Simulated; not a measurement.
The cluster GeC₃. The state is a singlet with charge 0. Geometry PBE-D4/def2-TZVP.

```tsv
atom	x (Å)	y (Å)	z (Å)
Ge1	0.073	-1.252	-0.553
C2	-0.038	0.578	0.262
C3	-1.117	0.579	-0.548
C4	1.082	0.095	0.839
```

LC-ωPBE has ω = 0.4 bohr⁻¹. The restricted singlet is unstable towards broken spin symmetry in Hartree–Fock (as tested in another run); at PBE-D4/def2-TZVP, r2SCAN-D4/def2-TZVP, PBE0-D4/def2-TZVP, CAM-B3LYP-D4/def2-TZVP and others this wasn't settled. Another isomer (singlet) lies 0.18 eV lower at PBE0-D4/def2-TZVP; other spin states weren't run for this one.

Question: Estimate the orbital energies around the gap (eV) with PBE-D4/def2-TZVP, r2SCAN-D4/def2-TZVP, PBE0-D4/def2-TZVP, CAM-B3LYP-D4/def2-TZVP, LC-ωPBE/def2-TZVP.

Answer: 
```csv
orbital,PBE-D4/def2-TZVP,r2SCAN-D4/def2-TZVP,PBE0-D4/def2-TZVP,CAM-B3LYP-D4/def2-TZVP,LC-ωPBE/def2-TZVP
HOMO−9,-30.98,-31.77,-34.89,-36.33,-36.77
HOMO−8,-30.98,-31.77,-34.89,-36.32,-36.77
HOMO−7,-21.44,-22.55,-24.08,-25.67,-27.45
HOMO−6,-17.24,-18.08,-19.48,-21.00,-22.59
HOMO−5,-12.72,-13.17,-14.28,-15.90,-17.58
HOMO−4,-9.59,-9.84,-10.63,-11.85,-13.31
HOMO−3,-8.47,-8.88,-9.98,-11.45,-13.01
HOMO−2,-8.01,-8.37,-9.25,-10.70,-12.16
HOMO−1,-7.84,-8.20,-9.20,-10.49,-11.77
HOMO,-5.82,-6.09,-6.96,-8.20,-9.48
LUMO,-4.93,-4.78,-3.88,-2.62,-1.55
LUMO+1,-4.05,-3.93,-3.18,-2.15,-1.01
LUMO+2,-1.23,-1.01,-0.42,0.56,1.64
LUMO+3,-0.94,-0.59,-0.05,0.93,2.10
LUMO+4,-0.06,0.31,0.94,2.02,3.17
LUMO+5,0.37,0.82,1.74,3.05,4.39
```

Wall time of the runs with 4 atoms in the input: PBE-D4/def2-TZVP single point, 1.2 s; PBE0-D4/def2-TZVP single point, 1.4 s; LC-wPBE/def2-TZVP single point, 1.4 s; CAM-B3LYP-D4/def2-TZVP single point, 1.8 s; r2SCAN-D4/def2-TZVP single point, 2 s. They ran on 4 threads of Arm Neoverse V1. This isn't a like-for-like benchmark. The hosts were shared with other jobs. The program was a development build.
